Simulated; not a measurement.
Species: Be2O, net charge 0, triplet state. 
Structure (B3LYP-D3(BJ)/def2-TZVP minimum search):
SMILES: [Be][O][Be]
```xyz
3

Be     0.0000     0.0000    -1.4076
O      0.0000     0.0000     0.0000
Be     0.0000     0.0000     1.4076
```
Charge 0, spin multiplicity 3.

Wanted: vertical ionisation energy (to the doublet state of charge +1; each state is the SCF solution reached for its spin; for the doublet the Hartree-Fock reference is unstable and T1 is 0.017), in eV. Cores are frozen in MP2, double hybrids, RPA and coupled cluster. Open shells: UHF or UKS. Spin-orbit coupling is left out. No relativistic terms. 

```json
[
 {"level": "PBE/def2-TZVPD", "program": "unnamed code", "vertical ionisation energy (eV)": "7.60"},
 {"level": "BHLYP/def2-TZVPD", "program": "unnamed code", "vertical ionisation energy (eV)": "…"},
 {"level": "CAM-B3LYP/def2-TZVPD", "program": "unnamed code", "vertical ionisation energy (eV)": "8.09"},
 {"level": "wB97X-V/def2-TZVPD", "program": "unnamed code", "vertical ionisation energy (eV)": "8.18"},
 {"level": "CCSD/def2-QZVPPD", "program": "unnamed code", "vertical ionisation energy (eV)": "…"},
 {"level": "CCSD(T)/def2-QZVPPD", "program": "unnamed code", "vertical ionisation energy (eV)": "8.09"}
]
```

### Question
Complete the blanks.

### Answer

- BHLYP/def2-TZVPD, vertical ionisation energy (eV): 7.96
- CCSD/def2-QZVPPD, vertical ionisation energy (eV): 8.15
